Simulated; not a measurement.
Reactions of ClH3N2OW, SMILES `[NH]=[W](=[NH])([OH])[Cl]`.

Isolated molecules relaxed with PBE0-D4/def2-TZVP; ΔE leaves out vibrations. CBS: MP2 limit from def2 TZ/QZ plus the TZ coupled-cluster correction, frozen cores. This one scheme is used for every species. DFT in def2-TZVPP. B3LYP here is the variant with VWN-RPA as its local correlation; programs differ in this. def2 core potentials past Kr. For W outer-core shells are correlated without core-valence functions, which leaves a few kJ/mol of doubt a bond. Each species was taken in one conformer, which may not be the lowest. Close contacts that the SMILES don't draw, and that count in the energies: Cl···B 2.18 Å in `[AlH2][BH]CCl`.

```
                                                                                    reaction  CCSD(T)/CBS(def2) (kJ/mol)
                      `[NH]=[W](=[NH])([OH])[Cl]` + NH₃ → `[NH]=[W](=[NH])([NH2])[Cl]` + H₂O                          14
                     `[NH]=[W](=[NH])([OH])[Cl]` + CH₃OH → `C[O][W](=[NH])(=[NH])[Cl]` + H₂O                         -14
                  `[NH]=[W](=[NH])([OH])[Cl]` + `COBS` → `C[O][W](=[NH])(=[NH])[Cl]` + `OBS`                          -4
                     `[NH]=[W](=[NH])([OH])[Cl]` + CH₃OH → `C[O][W](=[NH])(=[NH])[OH]` + HCl                           ?
`[NH]=[W](=[NH])([OH])[Cl]` + `OC[BH][AlH2]` → `[NH]=[W](=[NH])([OH])[OH]` + `[AlH2][BH]CCl`                          -2
                      `[NH]=[W](=[NH])([OH])[Cl]` + CH₄ → `[CH3][W](=[NH])(=[NH])[Cl]` + H₂O                          98
                        `[NH]=[W](=[NH])([OH])[Cl]` + H–F → `[NH]=[W](=[NH])([F])[Cl]` + H₂O                         -22
                      `[NH]=[W](=[NH])([OH])[Cl]` + CH₄ → `[CH3][W](=[NH])(=[NH])[OH]` + HCl                           ?
                       `[NH]=[W](=[NH])([OH])[Cl]` + H₂O → `[NH]=[W](=[NH])([OH])[OH]` + HCl                          42
                       `[NH]=[W](=[NH])([OH])[Cl]` + HCl → `[NH]=[W](=[NH])([Cl])[Cl]` + H₂O                           ?
```

Fill in the missing values. (Estimate.)

Computed: `[NH]=[W](=[NH])([OH])[Cl]` + CH₃OH → `C[O][W](=[NH])(=[NH])[OH]` + HCl: +30.9 kJ/mol; `[NH]=[W](=[NH])([OH])[Cl]` + CH₄ → `[CH3][W](=[NH])(=[NH])[OH]` + HCl: +139.8 kJ/mol; `[NH]=[W](=[NH])([OH])[Cl]` + HCl → `[NH]=[W](=[NH])([Cl])[Cl]` + H₂O: -37.9 kJ/mol.

Largest T1 diagnostic: 0.020, for `[NH]=[W](=[NH])([OH])[OH]`.

Wall times of runs on species here (2 to 12 atoms): PBE0-D4/def2-TZVPP single point (19 runs), 0.15 to 11 s each on 2 to 4 threads, plus one NVIDIA H100 GPU for one of the runs; PBE0-D4/def2-TZVP relaxation (19 runs), 0.65 s to 3.3 min each on 2 to 4 threads, plus one NVIDIA H100 GPU for one of the runs; CCSD(T)/def2-TZVPP single point (19 runs), 0.25 s to 4.2 min each on 2 to 4 threads, plus one NVIDIA H100 GPU for 2 of the runs; PBE0-D4/def2-TZVP vibrational analysis (18 runs), 0.8 s to 3.4 min each on 2 to 4 threads. They ran on various AMD EPYC, Arm Neoverse and Intel Xeon processors (where recorded). Some hosts and some GPUs were shared, and the program was a development build.
